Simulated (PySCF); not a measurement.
**Po⁵⁵⁺: ionisation energy**

Po⁵⁵⁺ [Ar] 3d10 4s1 [4s1/2^1, M_J = 1/2] → Po⁵⁶⁺ [Ar] 3d10, as a difference of total energies. All numbers are calculated (PySCF 2.14, the two-component X2C-1e Hamiltonian, in an uncontracted even-tempered set (16 s from 8.9 bohr⁻², ratio 2.8; 13 p from 12 bohr⁻², ratio 2.8; 8 d from 21 bohr⁻², ratio 2.8; 4 f from 45 bohr⁻², ratio 3)). Correlated levels: [Ne] frozen; the 72 highest virtual spinors dropped. "Screened" scales the spin-orbit matrix elements by Boettger's factors to mimic the two-electron term; Breit and QED terms are absent.

```
                    method  ionisation energy (eV)
           GHF (spin-free)                  3503.7
          GMP2 (spin-free)                  3505.0
 GHF (screened spin-orbit)                  3502.9
GMP2 (screened spin-orbit)                  3504.2
```

Breit and QED terms and the two-electron picture change are absent.

For comparison: 3524.2 ± 2.5 eV (semi-empirical (NIST evaluation); NIST Atomic Spectra Database, ionization energies).
